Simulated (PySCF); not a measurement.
**Radial density of At⁺ (astatine, charge +1)**

UHF, [Xe] 4f14 5d10 6s2 6p4, high-spin 3P determinant. All numbers are calculated (PySCF 2.14, scalar relativity through the core potential, in def2-SVP with the def2 core potential (60 electrons) (4s4p2d, 26 functions)). This is the valence pseudo-density: the core potential removes the inner electrons and smooths the orbitals near the nucleus.

| r (bohr) | 4πr²ρ (e/bohr) | 4πr²(ρα − ρβ) |
| --- | --- | --- |
| 0.00919 | 1.196e-05 | 0.0000 |
| 0.0155 | 3.175e-05 | 0.0000 |
| 0.0260 | 7.578e-05 | 0.0000 |
| 0.0437 | 0.0001456 | 0.0000 |
| 0.0736 | 0.0003055 | 0.0000 |
| 0.124 | 0.002090 | 0.0001 |
| 0.208 | 0.02821 | 0.0006 |
| 0.350 | 0.7240 | 0.0123 |
| 0.589 | 12.98 | 0.1911 |
| 0.991 | 21.42 | -0.0263 |
| 1.67 | 6.438 | 0.8102 |
| 2.80 | 1.978 | 0.7500 |
| 4.71 | 0.1540 | 0.0655 |
| 7.93 | 0.0002702 | 0.0001 |

Energies and moments cover only the electrons outside the core potential. Spin-orbit coupling is strong in this species (close to jj coupling), so the high-spin LS determinant is a model state, not a physical level.

Problem. Where is the radial spin density 4πr²(ρα − ρβ) most negative, and why is it negative at all?

Solution. Around r = 0.991 bohr, down to -0.0263 e/bohr: exchange with the open shell polarises the paired shells in an unrestricted calculation.

Timing: the PySCF run behind this took 0.08 s (wall time) on one thread of Arm Neoverse V1. The host was shared with other jobs. Work shared with other runs, such as the integrals, isn't counted.
